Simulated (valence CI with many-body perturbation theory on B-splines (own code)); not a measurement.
E1 transitions of Pa LXXXIV

Calculated by configuration interaction combined with many-body perturbation theory (CI+MBPT): six valence electrons over a frozen Dirac-Fock core [He], a basis of 9 s, 9 p, 8 d, 6 f, 3 g, 1 h functions for each j, with the one-electron correlation potential Σ1 (screened to all orders), the two-electron term Σ2, the three-electron term Σ3, Breit, model QED; selected single and double excitations, second order for the rest, scaled by the run's own slope (own B-spline code, finite nucleus).

No measured spectrum was set against this ion. As an estimate, large intervals hold to a few tenths of a per cent, small ones and those within an open d or f shell to about a per cent. Among the levels kept, up to 1900 cm⁻¹ of a level comes from second order outside the variational space, and about a tenth of that is noise between levels of different J, which matters for small intervals.

Lines 1 to 50 of 229 in falling wavelength, among levels below 17676 eV, chosen from the strongest by gf and those to the six lowest levels. Wavelengths and rates use the calculated energies. Electric multipoles are in the length gauge with retardation, E1 and E2 with the static RPA response of the core. Weak lines are less certain than strong ones. Lines between different terms over intervals too small for the method are left out, as are lines whose strength nearly cancels. The highest levels of a list are the least certain.

Levels are named by their leading jj configuration (3d3/2^4 stands for four electrons in 3d with j = 3/2), which in mixed levels can hold well under half, so a name can repeat and another be missing. Letters in brackets count levels of one name in rising energy.

```tsv
λ vac (nm)	Upper	Lower	A (s⁻¹)	S (a.u.)
12.95	(2s^2 2p1/2^2 2p3/2 3d3/2) J=1	(2s^2 2p1/2^2 2p3/2 3p3/2) J=0	2.37e+08	7.60e-04
10.65	(2s^2 2p1/2^2 2p3/2 3d3/2) J=2	(2s^2 2p1/2^2 2p3/2 3p3/2) J=2	4.50e+08	1.34e-03
10.09	(2s 2p1/2^2 2p3/2^2 3p1/2) J=1 [a]	(2s 2p1/2^2 2p3/2^2 3s) J=0	3.32e+09	5.05e-03
9.856	(2s^2 2p1/2^2 2p3/2 3d3/2) J=3	(2s^2 2p1/2^2 2p3/2 3p3/2) J=2	2.07e+08	6.85e-04
9.445	(2s^2 2p1/2 2p3/2^2 3p1/2) J=1 [a]	(2s^2 2p1/2 2p3/2^2 3s) J=2 [b]	1.65e+08	2.06e-04
9.411	(2s^2 2p1/2^2 2p3/2 3d3/2) J=1	(2s^2 2p1/2^2 2p3/2 3p3/2) J=2	1.07e+09	1.32e-03
8.951	(2s^2 2p1/2 2p3/2^2 3p1/2) J=2 [a]	(2s^2 2p1/2 2p3/2^2 3s) J=2 [b]	4.07e+08	7.20e-04
8.894	(2s 2p1/2^2 2p3/2^2 3p1/2) J=3	(2s 2p1/2^2 2p3/2^2 3s) J=2 [a]	8.14e+09	1.98e-02
8.833	(2s 2p1/2^2 2p3/2^2 3p1/2) J=2 [a]	(2s 2p1/2^2 2p3/2^2 3s) J=2 [a]	3.20e+09	5.44e-03
8.233	(2s^2 2p1/2 2p3/2^2 3p1/2) J=1 [a]	(2s^2 2p1/2 2p3/2^2 3s) J=1 [a]	3.10e+09	2.56e-03
8.193	(2s^2 2p1/2 2p3/2^2 3p1/2) J=2 [a]	(2s^2 2p1/2 2p3/2^2 3s) J=3	4.03e+09	5.47e-03
8.118	(2s^2 2p1/2 2p3/2^2 3p1/2) J=3	(2s^2 2p1/2 2p3/2^2 3s) J=2 [b]	1.08e+10	1.99e-02
8.003	(2s^2 2p1/2^2 2p3/2 3d3/2) J=2	(2s^2 2p1/2^2 2p3/2 3p3/2) J=1	1.27e+09	1.61e-03
7.967	(2s 2p1/2^2 2p3/2^2 3p1/2) J=1 [b]	(2s 2p1/2^2 2p3/2^2 3s) J=2 [b]	1.72e+10	1.29e-02
7.938	(2s^2 2p1/2^2 2p3/2 3d3/2) J=2	(2s^2 2p1/2^2 2p3/2 3p3/2) J=3	9.43e+08	1.16e-03
7.913	(2s 2p1/2^2 2p3/2^2 3p1/2) J=2 [b]	(2s 2p1/2^2 2p3/2^2 3s) J=2 [b]	1.06e+10	1.29e-02
7.855	(2s^2 2p1/2 2p3/2^2 3p1/2) J=2 [a]	(2s^2 2p1/2 2p3/2^2 3s) J=1 [a]	7.87e+09	9.42e-03
7.780	(2s^2 2p1/2 2p3/2^2 3p1/2) J=1 [b]	(2s^2 2p1/2 2p3/2^2 3s) J=1 [b]	1.49e+10	1.04e-02
7.700	(2s^2 2p1/2^2 2p3/2 3p1/2) J=1	(2s^2 2p1/2^2 2p3/2 3s) J=1	4.08e+09	2.76e-03
7.692	(2s^2 2p1/2^2 2p3/2 3p1/2) J=2	(2s^2 2p1/2^2 2p3/2 3s) J=1	1.18e+10	1.32e-02
7.622	(2s^2 2p1/2 2p3/2^2 3p1/2) J=1 [b]	(2s^2 2p1/2 2p3/2^2 3s) J=0	8.04e+09	5.27e-03
7.490	(2s^2 2p1/2 2p3/2^2 3p1/2) J=3	(2s^2 2p1/2 2p3/2^2 3s) J=3	1.12e+10	1.63e-02
7.486	(2s^2 2p1/2^2 2p3/2 3d3/2) J=3	(2s^2 2p1/2^2 2p3/2 3p3/2) J=3	3.69e+09	5.35e-03
7.468	(2s 2p1/2^2 2p3/2^2 3p1/2) J=1 [b]	(2s 2p1/2^2 2p3/2^2 3s) J=1 [b]	4.43e+09	2.73e-03
7.437	(2s^2 2p1/2 2p3/2^2 3p1/2) J=1 [a]	(2s^2 2p1/2 2p3/2^2 3s) J=2 [a]	2.11e+10	1.28e-02
7.421	(2s 2p1/2^2 2p3/2^2 3p1/2) J=2 [b]	(2s 2p1/2^2 2p3/2^2 3s) J=1 [b]	1.36e+10	1.37e-02
7.280	(2s^2 2p1/2^2 2p3/2 3d3/2) J=1	(2s^2 2p1/2^2 2p3/2 3p3/2) J=1	7.82e+08	4.47e-04
7.164	(2s^2 2p1/2^2 2p3/2 3p1/2) J=1	(2s^2 2p1/2^2 2p3/2 3s) J=2	2.44e+10	1.33e-02
7.157	(2s^2 2p1/2^2 2p3/2 3p1/2) J=2	(2s^2 2p1/2^2 2p3/2 3s) J=2	1.51e+10	1.37e-02
7.128	(2s^2 2p1/2 2p3/2^2 3p1/2) J=2 [a]	(2s^2 2p1/2 2p3/2^2 3s) J=2 [a]	1.18e+10	1.05e-02
7.088	(2s 2p1/2^2 2p3/2^2 3p1/2) J=1 [a]	(2s 2p1/2^2 2p3/2^2 3s) J=1 [a]	2.12e+10	1.12e-02
7.007	(2s 2p1/2^2 2p3/2^2 3p1/2) J=0	(2s 2p1/2^2 2p3/2^2 3s) J=1 [a]	3.20e+10	5.43e-03
6.942	(2s^2 2p1/2^2 2p3/2 3d3/2) J=0	(2s^2 2p1/2^2 2p3/2 3p3/2) J=1	5.24e+09	8.65e-04
6.843	(2s 2p1/2^2 2p3/2^2 3p1/2) J=3	(2s 2p1/2^2 2p3/2^2 3s) J=3	1.60e+10	1.77e-02
6.807	(2s 2p1/2^2 2p3/2^2 3p1/2) J=2 [a]	(2s 2p1/2^2 2p3/2^2 3s) J=3	2.75e+10	2.14e-02
6.589	(2s^2 2p1/2 2p3/2^2 3p1/2) J=3	(2s^2 2p1/2 2p3/2^2 3s) J=2 [a]	3.81e+08	3.77e-04
5.731	(2s^2 2p1/2 2p3/2^2 3p1/2) J=2 [b]	(2s^2 2p1/2 2p3/2^2 3s) J=2 [b]	1.22e+10	5.67e-03
5.410	(2s^2 2p1/2 2p3/2^2 3p1/2) J=2 [b]	(2s^2 2p1/2 2p3/2^2 3s) J=3	4.11e+10	1.61e-02
5.385	(2s^2 2p1/2 2p3/2^2 3p1/2) J=0	(2s^2 2p1/2 2p3/2^2 3s) J=1 [b]	7.49e+10	5.77e-03
5.261	(2s^2 2p1/2 2p3/2^2 3p1/2) J=2 [b]	(2s^2 2p1/2 2p3/2^2 3s) J=1 [a]	1.14e+10	4.11e-03
4.924	(2s^2 2p1/2 2p3/2^2 3p1/2) J=2 [b]	(2s^2 2p1/2 2p3/2^2 3s) J=2 [a]	1.02e+10	3.01e-03
4.365	(2s 2p1/2^2 2p3/2^2 3p1/2) J=1 [b]	(2s 2p1/2^2 2p3/2^2 3s) J=2 [a]	4.51e+09	5.55e-04
4.349	(2s 2p1/2^2 2p3/2^2 3p1/2) J=2 [b]	(2s 2p1/2^2 2p3/2^2 3s) J=2 [a]	2.74e+09	5.57e-04
3.252	(2s^2 2p1/2^2 2p3/2 3d5/2) J=2	(2s^2 2p1/2^2 2p3/2 3p3/2) J=2	1.13e+11	9.56e-03
3.240	(2s^2 2p1/2^2 2p3/2 3d5/2) J=1	(2s^2 2p1/2^2 2p3/2 3p3/2) J=0	1.63e+11	8.20e-03
3.101	(2s^2 2p1/2^2 2p3/2 3d5/2) J=3	(2s^2 2p1/2^2 2p3/2 3p3/2) J=2	2.99e+11	3.08e-02
3.057	(2s^2 2p1/2^2 2p3/2 3d5/2) J=4	(2s^2 2p1/2^2 2p3/2 3p3/2) J=3	3.82e+11	4.85e-02
2.962	(2s^2 2p1/2^2 2p3/2 3d5/2) J=1	(2s^2 2p1/2^2 2p3/2 3p3/2) J=2	1.99e+10	7.67e-04
2.953	(2s^2 2p1/2^2 2p3/2 3d5/2) J=2	(2s^2 2p1/2^2 2p3/2 3p3/2) J=1	2.63e+11	1.67e-02
2.945	(2s^2 2p1/2^2 2p3/2 3d5/2) J=2	(2s^2 2p1/2^2 2p3/2 3p3/2) J=3	1.05e+10	6.60e-04
```

Run time: the run behind this needed 7.2 min on one thread of Intel Xeon at 2.3 GHz. The host was shared, so the time is rough.
